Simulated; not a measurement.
Species: Ra I. Configuration: [Rn] 7s1 7p1 (not the ground configuration).

Method: scalar-relativistic Kohn-Sham, r2SCAN, spin-unpolarised, spherical densities, finite nucleus; meta-GGA in the generalised Kohn-Sham scheme; Fermi nuclear charge, rms radius 5.7211 fm; computed with a radial shooting solver on a logarithmic mesh with Libxc functionals.

Energy parts (eV):
| part | energy |
|---|---|
| total | -679355.32 |
| kinetic | 784606.75 |
| electron-nucleus | -1707756.07 |
| Hartree | 255676.10 |
| exchange-correlation | -11882.09 |

Orbitals (lengths in bohr, moments of r in powers of bohr; <r^-3> diverges for s and p1/2):
\begin{tabular}{lrrrrrr}
orbital & occ. & eigenvalue (eV) & <r^2> & <r^-3> & <r^4> & <r> \\ \hline
1s & 2 & -104243.5 & 0.0002964 & - & 2.477e-07 & 0.01457 \\
2s & 2 & -19193.94 & 0.004452 & - & 0.00003463 & 0.06119 \\
2p & 6 & -16177.12 & 0.003897 & 39430 & 0.00003028 & 0.05640 \\
3s & 2 & -4776.225 & 0.02849 & - & 0.001225 & 0.1577 \\
3p & 6 & -3925.375 & 0.03010 & 9420 & 0.001420 & 0.1610 \\
3d & 10 & -3132.877 & 0.02503 & 1084 & 0.001095 & 0.1463 \\
4s & 2 & -1181.194 & 0.1333 & - & 0.02545 & 0.3438 \\
4p & 6 & -901.7070 & 0.1540 & 2411 & 0.03471 & 0.3683 \\
4d & 10 & -601.1507 & 0.1698 & 250.5 & 0.04476 & 0.3841 \\
4f & 14 & -276.8775 & 0.1773 & 54.23 & 0.05776 & 0.3878 \\
5s & 2 & -247.8947 & 0.6016 & - & 0.5108 & 0.7337 \\
5p & 6 & -164.5740 & 0.7667 & 522.0 & 0.8487 & 0.8263 \\
5d & 10 & -72.2253 & 1.131 & 42.26 & 1.991 & 0.9959 \\
6s & 2 & -37.4031 & 3.170 & - & 14.59 & 1.683 \\
6p & 6 & -18.6050 & 4.875 & 75.54 & 36.10 & 2.080 \\
7s & 1 & -3.9301 & 26.92 & - & 1109 & 4.881 \\
7p & 1 & -1.6098 & 48.20 & 5.084 & 3541 & 6.550 \\
\end{tabular}

The highest occupied level is 7p at -1.610 eV. The electron density at the nucleus is 4.846e+06 e/bohr^3 (large components only). The density falls to 0.001 e/bohr^3 at r = 5.60 bohr.

Run time: the run behind this took 0.14 s (wall time) on one thread (processor not recorded).
